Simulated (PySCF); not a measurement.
From computed data to an observable: oscillator strength and radiative lifetime

Ga(Cl)(OH)2(SH2) (ClGaH4O2S), SMILES S.[Cl][Ga]([OH])[OH] (of its parts, which are bonded in the computed structure), neutral, multiplicity 1.

Geometry optimised at B3LYP-D3(BJ)/def2-SVP. The structure was generated by enumeration; whether it is a known compound was not checked. The values are those of a single conformer.

TDA-M06-2X/def2-SVPD (PySCF) puts the first singlet state with f over 0.02 at 7.07 eV (vertical), with the transition dipole (-0.723, 0.692, 0.000) in atomic units.

Find the oscillator strength, the wavelength and the radiative lifetime that this transition would have in vacuum if emission retraced absorption.


|μ|² = 1.0016 au, so |μ| = 2.54 D. ΔE = 7.07/27.211 = 0.2598 hartree. f = (2/3) ΔE |μ|² = 0.173 (the program prints 0.174).
λ = 1239.84/7.07 = 175 nm; ν = 57023 cm⁻¹.
Einstein's coefficient A = 0.6670 ν² f s⁻¹ (ν in cm⁻¹) = 3.8e8 s⁻¹, so τ = 1/A = 2.7 ns. This state is S2; the lower singlet has f = 0.000. The figure is the radiative limit of this one transition; relaxation, internal conversion, crossing to triplets and a medium change what is measured.
